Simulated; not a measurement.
Problem. U4+, 88 electrons, occupied as [Rn] 5f2 (the NIST ground configuration). Method: Dirac Kohn-Sham, PBEsol, spin-unpolarised, spherical densities, finite nucleus; open shells fill j = l - 1/2 first; Fermi nuclear charge, rms radius 5.8571 fm; computed with a radial shooting solver on a logarithmic mesh with Libxc functionals. Some entries of the table are withheld. Estimate them.

| orbital | occ. | eigenvalue (eV) | <r^2> (bohr^2) |
|---|---|---|---|
| 1s1/2 | 2 | -115646.8 | 0.0002623 |
| 2s1/2 | 2 | -21632.17 | 0.003862 |
| 2p1/2 | 2 | (1) | (2) |
| 2p3/2 | 4 | (3) | (4) |
| 3s1/2 | 2 | (5) | 0.02498 |
| 3p1/2 | 2 | -5144.382 | (6) |
| 3p3/2 | 4 | -4263.304 | (7) |
| 3d3/2 | 4 | -3707.553 | 0.02142 |
| 3d5/2 | 6 | -3528.665 | 0.02304 |
| 4s1/2 | 2 | -1426.771 | (8) |
| 4p1/2 | 2 | -1270.327 | 0.1155 |
| 4p3/2 | 4 | -1040.514 | 0.1431 |
| 4d3/2 | 4 | -788.8478 | 0.1426 |
| 4d5/2 | 6 | -746.5564 | 0.1514 |
| 4f5/2 | 6 | -415.7955 | 0.1452 |
| 4f7/2 | 8 | -404.7762 | 0.1496 |
| 5s1/2 | 2 | -346.6365 | 0.4984 |
| 5p1/2 | 2 | -285.6842 | 0.5413 |
| 5p3/2 | 4 | -231.1173 | 0.6706 |
| 5d3/2 | 4 | -141.2846 | 0.8496 |
| 5d5/2 | 6 | -133.1488 | 0.9047 |
| 6s1/2 | 2 | -83.7408 | 2.329 |
| 6p1/2 | 2 | -65.4399 | 2.830 |
| 6p3/2 | 4 | -55.5311 | 3.550 |
| 5f5/2 | 2 | -40.0183 | 2.063 |
| 5f7/2 | 0 | -39.0448 | 2.146 |

Solution. 
(1) 2p1/2 eigenvalue (eV): -20885.10
(2) 2p1/2 <r^2> (bohr^2): 0.002658
(3) 2p3/2 eigenvalue (eV): -17060.46
(4) 2p3/2 <r^2> (bohr^2): 0.003822
(5) 3s1/2 eigenvalue (eV): -5489.469
(6) 3p1/2 <r^2> (bohr^2): 0.02242
(7) 3p3/2 <r^2> (bohr^2): 0.02854
(8) 4s1/2 <r^2> (bohr^2): 0.1159

Cost: the run behind this took 0.25 s (wall time) on one thread (processor not recorded).
